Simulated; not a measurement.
Computed with an electronic-structure code on PBE0-D4/def2-TZVP structures; ΔE is electronic, products minus reactants. CCSD(T)/CBS adds triple-zeta CCSD(T) − MP2 to the extrapolated MP2 energy (def2 sets, frozen cores). DFT in def2-TZVPP. B3LYP here is the variant with VWN-RPA as its local correlation; programs differ in this. Each species was taken in one conformer, which may not be the lowest.

Reaction (cleavage of the Al–Si bond): `CB(F)[SiH2][AlH2]` + `SBS` → `[AlH2][S]BS` + `CB(F)[SiH3]`

CCSD(T)/CBS gives -91.9 kJ/mol.

Problem. Another level gave -74.8 kJ/mol. Which?
A. PBE0/def2-TZVPP
B. B3LYP/def2-TZVPP
C. PBE/def2-TZVPP
D. ωB97M-V/def2-TZVPP

Solution. C. PBE -74.8, B3LYP -86.3, ωB97M-V -92.6, PBE0 -79.6 kJ/mol.

Largest T1 diagnostic among the species: 0.014.

From PBE to PBE0 (25 % exact exchange), in def2-TZVPP and without D4, ΔE moves by −4.8 kJ/mol. The D4 term adds −3.2 kJ/mol with B3LYP and −1.5 kJ/mol with PBE0; it sums over pairs of atoms, weighted by their polarisabilities, and B3LYP, whose exchange is more repulsive, gets the larger term.

CCSD(T)/CBS has its own doubt, a few kJ/mol and more with outer-core shells, so smaller differences from it don't rank the levels.

Wall times of runs on species here (6 to 12 atoms): PBE0-D4/def2-TZVPP single point (4 runs), 2.2 to 4.4 s each on 2 to 4 threads; PBE0-D4/def2-TZVP vibrational analysis (3 runs), 46 s to 2.4 min each on 2 threads. They ran on Arm Neoverse V1 or Arm Neoverse V2 (where recorded). Some hosts were shared with other jobs. The program was a development build.
